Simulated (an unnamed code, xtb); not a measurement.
Two isomers of CHF2OSi

We compare I, `O=[C][SiH](F)F`, a doublet, with II, `O=C[Si](F)F`, a doublet. Both are isolated molecules in the gas phase, relaxed with B3LYP/6-31G*; the shapes shown needn't be the lowest conformers.

I (Å):

```yaml
atoms:
  - { symbol: C, position_ang: [-1.5166, 0.5340, 0.2990] }
  - { symbol: F, position_ang: [-0.2515, -1.6041, 1.5147] }
  - { symbol: F, position_ang: [0.9243, -0.9469, -0.6840] }
  - { symbol: O, position_ang: [-2.1103, 0.9544, -0.6326] }
  - { symbol: Si, position_ang: [0.1452, -0.3607, 0.5900] }
  - { symbol: H, position_ang: [1.0033, 0.5881, 1.3218] }
```

II (Å):

```yaml
atoms:
  - { symbol: C, position_ang: [0.9842, -0.7742, -0.3686] }
  - { symbol: F, position_ang: [-1.4491, 0.6317, -0.8720] }
  - { symbol: F, position_ang: [-1.1135, -0.2058, 1.5533] }
  - { symbol: O, position_ang: [1.7717, -1.2108, 0.4335] }
  - { symbol: Si, position_ang: [-0.9471, -0.6272, 0.0080] }
  - { symbol: H, position_ang: [1.2941, -0.5046, -1.4061] }
```

Problem. Estimate which is lower in electronic energy at CCSD(T)/def2-SVP + ΔMP2/def2-TZVPP, and by roughly how much.

Solution. The CCSD(T)/def2-SVP + ΔMP2/def2-TZVPP calculation puts structure I lower, by 12.9 kcal/mol.

The same difference at several levels:

```tsv
level	geometry	E(II) − E(I) (kcal/mol)	departure from the last row (kcal/mol)	job, with rough time for the two
GFN2-xTB	GFN2-xTB	+9.5	−3.4	optimisation
HF/STO-3G	GFN2-xTB	+7.9	−5.1	single point, 0.9 s
r2SCAN-D4/def2-SVP	GFN2-xTB	+11.5	−1.4	single point, 8.4 s
B3LYP/6-31G*	B3LYP/6-31G*	+10.6	−2.4	optimisation, 1.9 min
HF/def2-SVP	B3LYP/6-31G*	+14.4	+1.5	part of the CCSD(T) run
MP2/def2-SVP	B3LYP/6-31G*	+14.8	+1.9	part of the CCSD(T) run
CCSD(T)/def2-SVP	B3LYP/6-31G*	+13.4	+0.5	single point
CCSD(T)/def2-SVP + ΔMP2/def2-TZVPP	B3LYP/6-31G*	+12.9		single point, 83 s
```

As drawn, II has 1 C–H in place of 1 Si–H.

The levels shown agree on the order. The largest departure from CCSD(T)/def2-SVP + ΔMP2/def2-TZVPP is that of HF/STO-3G, 5.1 kcal/mol. The last row adds to CCSD(T) the change of the MP2 difference between the two basis sets, here −0.5 kcal/mol.

With harmonic frequencies from B3LYP/6-31G* (ideal gas, rigid rotor, one conformer each, 600 K, 1 atm): the zero-point term adds +1.0 kcal/mol; ΔH is +13.9 and ΔG +13.7 kcal/mol.

Open shells are spin-unrestricted, with notable spin contamination under HF/STO-3G. The correlated steps freeze 9 core orbitals. Run with the unnamed code, xtb 6.7.1; the last row on 1 thread of Arm Neoverse V1 on a shared host.
